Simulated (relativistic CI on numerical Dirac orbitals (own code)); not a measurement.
**Level scheme of Fl⁷⁵⁺**

These numbers are calculated, not measured: Dirac-Coulomb-Breit CI, KLI orbitals optimised for each configuration, model QED, unscaled Slater integrals (own radial code, finite nucleus).

Configuration list (outside the closed core [Ar] 3d10): 4s²4p⁶4d³, 4s²4p⁶4d²4f, 4s²4p⁵4d⁴, 4s²4p⁵4d³4f, 4s4p⁶4d⁴, 4s4p⁶4d³4f, 4s²4p⁶4d4f5s, 4s²4p⁶4d²5s, 4s²4p⁶4d²5p, 4s²4p⁵4d³5s, 4s²4p⁶4d²5d, 4s²4p⁶4d²5f, 4s²4p⁶4d5s5p, 4s²4p⁶4d²5g, 4s²4p⁵4d³5p, 4s4p⁶4d²4f5s, 4p⁶4d⁴4f, 4s²4p⁶4d²6s, 4s4p⁶4d³5s, 4s²4p⁶4d²6p, 4s²4p⁶4d²6f, 4s²4p⁶4d²7p, 4s²4p⁶4d4f², 4s²4p⁶4f³, 4s²4p⁵4d4f³, 4s4p⁶4d4f³, 4s²4p⁶4f²5s, 4s²4p⁶4d5s², 4s²4p⁶4f5s², 4s²4p⁵4d4f5s², 4s4p⁶4d4f5s², 4s²4p⁶4d5p², 4s²4p⁶4f5p², 4s²4p⁵4d4f5p², 4s4p⁶4d4f5p², 4s²4p⁶5s5p². Double excitations out of closed p, d and f shells are left out; levels of such configurations are missing from the list, as are those of other unlisted configurations, and high levels can miss mixing partners. These lack a partner that the ground configuration has and come out too high: 4s²4p⁶4d²5p, 4s²4p⁵4d³5s, 4s²4p⁶4d²5d, 4s²4p⁶4d²5f, 4s²4p⁶4d²5g.

The lowest level is 4s²4p⁶4d³ ²D3/2, with 44 % of that term; Hund's rules for 4s²4p⁶4d³ give ⁴F with J = 3/2, of which the calculation keeps J, while another term leads.

```csv
No.,Configuration,Term,J,E (Ry),%,Next component (%),jj configuration (%)
1,4s²4p⁶4d³,²D,3/2,0.0000,44,37 ⁴F,4d3/2^3 (99)
2,4s²4p⁶4d³,⁴F,5/2,12.3422,76,20 ²D,4d3/2^2 4d5/2 (99)
3,4s²4p⁶4d³,⁴P,3/2,12.6259,37,35 ⁴F,4d3/2^2 4d5/2 (99)
4,4s²4p⁶4d³,²H,9/2,12.8753,51,40 ²G,4d3/2^2 4d5/2 (99)
5,4s²4p⁶4d³,²G,7/2,12.9320,50,26 ²F,4d3/2^2 4d5/2 (99)
6,4s²4p⁶4d³,⁴P,1/2,12.9391,54,45 ²P,4d3/2^2 4d5/2 (99)
7,4s²4p⁶4d³,²D,5/2,14.2947,54,25 ²F,4d3/2^2 4d5/2 (99)
8,4s²4p⁵4d⁴,²P°,3/2,24.1135,20,19 ⁴D°,4p3/2^3 4d3/2^4 (99)
9,4s²4p⁶4d³,⁴F,7/2,25.1519,74,23 ²G,4d3/2 4d5/2^2 (99)
10,4s²4p⁶4d³,⁴F,9/2,25.4493,46,39 ²H,4d3/2 4d5/2^2 (99)
11,4s²4p⁶4d³,⁴P,3/2,25.7018,39,35 ²D,4d3/2 4d5/2^2 (99)
12,4s²4p⁶4d³,⁴P,5/2,25.8525,50,29 ²D,4d3/2 4d5/2^2 (99)
13,4s²4p⁶4d³,²P,1/2,25.8730,54,45 ⁴P,4d3/2 4d5/2^2 (99)
14,4s²4p⁶4d³,²H,11/2,25.9416,99,,4d3/2 4d5/2^2 (99)
15,4s²4p⁶4d³,²F,7/2,26.4084,71,26 ²G,4d3/2 4d5/2^2 (99)
16,4s²4p⁶4d³,²F,5/2,26.4668,47,40 ²D,4d3/2 4d5/2^2 (99)
17,4s²4p⁶4d³,²D,3/2,27.6137,86,10 ²P,4d3/2 4d5/2^2 (99)
18,4s²4p⁵4d⁴,⁴D°,5/2,35.9897,30,19 ⁶D°,4p3/2^3 4d3/2^3 4d5/2 (99)
19,4s²4p⁵4d⁴,⁴P°,1/2,36.4798,27,26 ²P°,4p3/2^3 4d3/2^3 4d5/2 (99)
20,4s²4p⁵4d⁴,²D°,3/2,36.5459,26,21 ⁴F°,4p3/2^3 4d3/2^3 4d5/2 (99)
21,4s²4p⁵4d⁴,²F°,7/2,36.5681,26,22 ⁴D°,4p3/2^3 4d3/2^3 4d5/2 (98)
22,4s²4p⁵4d⁴,⁴F°,9/2,36.5796,26,23 ²G°,4p3/2^3 4d3/2^3 4d5/2 (99)
23,4s²4p⁵4d⁴,²H°,11/2,36.8448,32,28 ⁴G°,4p3/2^3 4d3/2^3 4d5/2 (99)
24,4s²4p⁵4d⁴,²F°,7/2,37.0376,22,21 ²G°,4p3/2^3 4d3/2^3 4d5/2 (98)
25,4s²4p⁵4d⁴,²F°,5/2,37.2992,25,23 ²D°,4p3/2^3 4d3/2^3 4d5/2 (97)
26,4s²4p⁵4d⁴,⁴D°,3/2,37.6566,20,18 ²D°,4p3/2^3 4d3/2^3 4d5/2 (98)
27,4s²4p⁵4d⁴,⁴D°,5/2,37.7336,21,18 ²D°,4p3/2^3 4d3/2^3 4d5/2 (95)
28,4s²4p⁵4d⁴,²G°,9/2,37.9074,33,20 ²H°,4p3/2^3 4d3/2^3 4d5/2 (99)
29,4s²4p⁵4d⁴,²F°,5/2,38.0695,25,16 ⁴G°,4p3/2^3 4d3/2^3 4d5/2 (71)
30,4s²4p⁵4d⁴,²F°,7/2,38.1239,26,23 ⁴F°,4p3/2^3 4d3/2^3 4d5/2 (99)
31,4s²4p⁶4d³,²G,9/2,38.2879,45,45 ⁴F,4d5/2^3 (99)
32,4s²4p⁵4d⁴,²D°,3/2,38.5040,26,19 ⁴F°,4p3/2^3 4d3/2^3 4d5/2 (63)
33,4s²4p⁵4d⁴,⁴D°,1/2,38.5754,22,21 4s²4p⁶4d²4f ²P°,4p3/2^3 4d3/2^3 4d5/2 (57)
34,4s²4p⁶4d³,²P,3/2,39.0124,47,34 ²D,4d5/2^3 (99)
35,4s²4p⁶4d²4f,⁴H°,7/2,39.4852,44,41 ²G°,4d3/2^2 4f5/2 (99)
36,4s²4p⁶4d³,²D,5/2,39.5595,56,20 ²F,4d5/2^3 (99)
37,4s²4p⁶4d²4f,⁴I°,9/2,39.5757,56,34 ²H°,4d3/2^2 4f5/2 (99)
38,4s²4p⁶4d²4f,²F°,5/2,41.4123,44,28 ⁴G°,4d3/2^2 4f5/2 (99)
39,4s²4p⁶4d²4f,²P°,1/2,41.4222,27,19 4s²4p⁵4d⁴ ⁴D°,4d3/2^2 4f5/2 (57)
40,4s²4p⁶4d²4f,²D°,3/2,43.7435,28,20 ⁴F°,4d3/2^2 4f5/2 (62)
41,4s²4p⁶4d²4f,⁴G°,5/2,44.1452,27,26 ²F°,4d3/2^2 4f5/2 (62)
42,4s²4p⁶4d²4f,²F°,7/2,44.4338,27,18 ⁴G°,4d3/2^2 4f7/2 (94)
43,4s²4p⁶4d²4f,⁴I°,11/2,44.7226,28,27 ²I°,4d3/2^2 4f7/2 (94)
44,4s²4p⁶4d²4f,²D°,5/2,44.7536,26,24 ⁴D°,4d3/2^2 4f7/2 (88)
45,4s²4p⁶4d²4f,⁴H°,9/2,44.7993,30,27 ²G°,4d3/2^2 4f7/2 (93)
```

Energies count from the lowest computed level; ° marks odd parity. Filled j subshells are mostly left out of the jj labels.

The mean weight of the leading LS term, summed over parents, in these 45 levels is 41 %, and that of the leading jj configuration (from the same eigenvectors) 93 %, so jj coupling describes them better and the LS labels are nominal.

At this charge energies of transitions that change n are usually good to better than 1 %, and those within a shell (Δn = 0) to a few per cent.

LS names give the leading component of a level, which can be under half, so a name can repeat, a term be missing and a line seem to break the LS rules.

The run behind this took 15 s on one thread of Intel Xeon 6975P-C (Granite Rapids). The host was shared, so the time is rough.
